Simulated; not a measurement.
One change: `CO[Si](N)([SiH3])Cl` becomes `N[Si]([SiH3])(Cl)O[SiH3]`.

PBE0-D4/def2-TZVP geometries, multiplicity 1. Each molecule was computed in one conformer, which needn't be the lowest.

```csv
property,`CO[Si](N)([SiH3])Cl`
HOMO–LUMO gap (PBE/def2-TZVPP) / eV,5.57
HOMO energy (PBE0/def2-TZVPP) / eV,-7.56
HOMO energy (ωB97M-V/def2-TZVPP) / eV,-9.73
HOMO energy (B3LYP/def2-TZVPP) / eV,-7.34
LUMO energy (B3LYP/def2-TZVPP) / eV,-0.03
HOMO–LUMO gap (PBE0/def2-TZVPP) / eV,7.72
```

Task: Give the same properties after the change, and the shifts. (Estimate.)

Result: the program gave:
```
                             property  `N[Si]([SiH3])(Cl)O[SiH3]`  shift
  HOMO–LUMO gap (PBE/def2-TZVPP) / eV                        5.43  -0.14
   HOMO energy (PBE0/def2-TZVPP) / eV                       -7.62  -0.06
HOMO energy (ωB97M-V/def2-TZVPP) / eV                       -9.78  -0.05
  HOMO energy (B3LYP/def2-TZVPP) / eV                       -7.41  -0.07
  LUMO energy (B3LYP/def2-TZVPP) / eV                       -0.25  -0.22
 HOMO–LUMO gap (PBE0/def2-TZVPP) / eV                        7.57  -0.15
```

With PBE0 the HOMO falls by 0.06 eV and the LUMO falls by 0.22 eV, so the gap narrows by about 0.16 eV. PBE moves the HOMO by -0.08 eV and ωB97M-V by -0.05 eV.

B3LYP here is the variant with VWN-RPA as its local correlation; programs differ in this.

Positive LUMOs are unbound, so they and the gaps depend on the basis.

Wall-clock times of runs on species here (14 atoms): PBE0-D4/def2-TZVPP single point (2 runs), 1.8 to 3.2 s each; wB97M-V/def2-TZVPP single point (2 runs), 3.4 to 5.5 s each; PBE0-D4/def2-TZVP relaxation (2 runs), 27 to 61 s each. They ran on one NVIDIA H100 GPU, with 2 threads of AMD EPYC 7R13. The hosts and some GPUs were shared, so the times are rough. The program was a development build.
